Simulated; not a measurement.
Reaction (formal loss of a carbene): `C#C[Si](C)(F)F` → `C#C[SiH](F)F` + `[CH2]` (triplet)

Computed with an electronic-structure code on PBE0-D4/def2-TZVP structures; ΔE is electronic, products minus reactants. CCSD(T)/CBS is the MP2 limit (def2-TZVPP, def2-QZVPP) plus CCSD(T) − MP2 in def2-TZVPP, frozen cores. This one scheme is used for every species. Functionals use def2-TZVPP. Triplets are unrestricted, without spin–orbit coupling.

`C#C[Si](C)(F)F`:

Cartesian coordinates in Å:
```
C -0.993 -2.300 0.789
C -0.378 -1.267 0.703
Si 0.511 0.302 0.504
C 0.101 1.180 -1.055
F 2.067 -0.003 0.570
F 0.178 1.219 1.755
H -1.532 -3.216 0.873
H 0.661 2.115 -1.127
H 0.350 0.559 -1.919
H -0.965 1.410 -1.094
```

`C#C[SiH](F)F`:

Cartesian coordinates in Å:
```
C 0.425 -0.381 -1.887
C 0.154 -0.158 -0.734
Si -0.195 0.229 0.997
F -1.698 0.703 1.128
F -0.030 -1.083 1.865
H 0.660 -0.583 -2.908
H 0.685 1.273 1.539
```

`[CH2]` (triplet):

Z-matrix (Å, degrees):
```
C
H 1 1.079
H 1 1.079 2 134.9
```

```
             level  ΔE (kJ/mol)  difference from CCSD(T)/CBS
       LDA (SPW92)        568.8                         75.1
             BHLYP        467.7                        -26.0
         CAM-B3LYP        485.9                         -7.8
           LC-ωPBE        485.8                         -7.9
       HF/def2-SVP        347.8                       -145.9
     CCSD/def2-SVP        459.1                        -34.6
   CCSD/def2-TZVPP        470.5                        -23.2
    MP2/def2-QZVPP        501.7                          8.0
SCS-MP2/def2-QZVPP        500.4                          6.7
     MP2/CBS(def2)        507.0                         13.3
       CCSD(T)/CBS        493.7                            0
```

Largest T1 diagnostic among the species: 0.013.

From BLYP to BHLYP (50 % exact exchange), in def2-TZVPP and without D4, ΔE moves by −3.7 kJ/mol. At CCSD(T), def2-SVP lies −26.9 kJ/mol from the extrapolated value and def2-TZVPP −12.0 kJ/mol. The D4 term adds +11.0 kJ/mol with B3LYP and +6.0 kJ/mol with PBE0; it sums over pairs of atoms, weighted by their polarisabilities, and B3LYP, whose exchange is more repulsive, gets the larger term.

CCSD(T)/CBS has its own doubt, a few kJ/mol and more with outer-core shells, so smaller differences from it don't rank the levels.

B3LYP here is the variant with VWN-RPA as its local correlation; programs differ in this.

Wall times of runs on species here (3 to 10 atoms): LC-wPBE/def2-TZVPP single point (2 runs), 0.55 to 2.1 s each on 2 to 4 threads; CCSD(T)/def2-SVP single point (3 runs), 0.46 to 6 s each on 2 to 4 threads; CCSD(T)/def2-QZVPP single point, 5.5 s on 2 threads; MP2/def2-QZVPP single point (2 runs), 16 to 18 s each on 2 to 4 threads; CCSD(T)/def2-TZVPP single point (3 runs), 1 s to 2.7 min each on 2 to 4 threads; PBE0-D4/def2-TZVP vibrational analysis (3 runs), 1.9 s to 2.2 min each on 2 to 4 threads. They ran on AMD EPYC 7R13 or Arm Neoverse V2 (where recorded). Some hosts were shared, so the times are rough. The program was a development build.
